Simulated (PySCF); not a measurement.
## Substituent chemical shifts

Parent skeleton `[CH3:1][O:2][C:3](=[S:4])[O:5][SiH3:6]`; one hydrogen on atom 1 is replaced by X. Hydrogens on one atom are averaged.

PySCF 2.14.0 with density-fitted response routines calculation with shielding tensors at PBE0/pcSseg-1 (GIAO) and structure optimised with GFN2-xTB; no solvent, no relativistic terms, equivalent nuclei averaged, one computed conformer.

References, each an isolated molecule treated in the same way: 13C and 29Si and 1H against TMS; 17O vs H2O; CS2 for 33S.

Parent (X = H): C1 61.5, O2 227.2, C3 205.5, S4 153.2, O5 210.8, Si6 -41.4, H(C1) 4.16, H(Si6) 4.89 ppm. Effects are Δδ = δ(X) − δ(H), positive for deshielding.

Known members:
```json
{"X": "vinyl", "C1": "+18.0", "O2": "+13.2", "C3": "-8.3", "S4": "+30.2", "O5": "-29.6", "Si6": "+2.7", "H(C1)": "+0.77", "H(Si6)": "-0.08"}
{"X": "OCH3", "C1": "+42.4", "O2": "+30.4", "C3": "-11.5", "S4": "+40.0", "O5": "-27.2", "Si6": "+3.1", "H(C1)": "+1.41", "H(Si6)": "-0.05"}
{"X": "nPr", "C1": "+16.2", "O2": "+17.3", "C3": "-7.7", "S4": "+32.1", "O5": "-30.7", "Si6": "+2.0", "H(C1)": "+0.14", "H(Si6)": "-0.09"}
{"X": "COOH", "C1": "+8.3", "O2": "-2.4", "C3": "-6.8", "S4": "+29.6", "O5": "-25.4", "Si6": "+5.2", "H(C1)": "+0.99", "H(Si6)": "+0.05"}
{"X": "cPr", "C1": "+21.0", "O2": "+19.2", "C3": "-7.7", "S4": "+29.6", "O5": "-29.9", "Si6": "+2.2", "H(C1)": "-0.03", "H(Si6)": "-0.04"}
```

Four more derivatives gave (Δδ, ppm):
```csv
compound,C1,O2,C3,S4,O5,Si6,H(C1),H(Si6)
1,+29.5,+37.1,-6.6,-3.5,-20.4,+4.8,+2.10,+0.06
2,+11.1,+6.2,+0.3,-0.6,+5.3,+0.5,+1.03,+0.06
3,+23.5,-31.8,-5.2,+62.5,+3.3,+4.0,+0.73,+0.03
4,+19.2,+21.1,-7.9,+37.0,-27.9,+3.9,+0.99,-0.04
```

Task: Their substituents are COOCH3, OSiH3, SCH3, SO2CH3. Which is which?

Result: 1: X = OSiH3 ([SiH3]OCOC(=S)O[SiH3]); 2: X = COOCH3 (COC(=O)COC(=S)O[SiH3]); 3: X = SO2CH3 (CS(=O)(=O)COC(=S)O[SiH3]); 4: X = SCH3 (CSCOC(=S)O[SiH3]).

Experimental scales use liquid or dissolved standards, which lie at an offset from isolated H2O (liquid H2O: subtract about 36 ppm).

Time and hardware: 10 timed runs behind this (PBE0/pcSseg-1 NMR shielding; inputs of 12 to 21 atoms) took 16 s to 2 min of wall time each (median 70 s), on one thread of Arm Neoverse N1 or Arm Neoverse V2. The hosts were shared, so the times are rough.
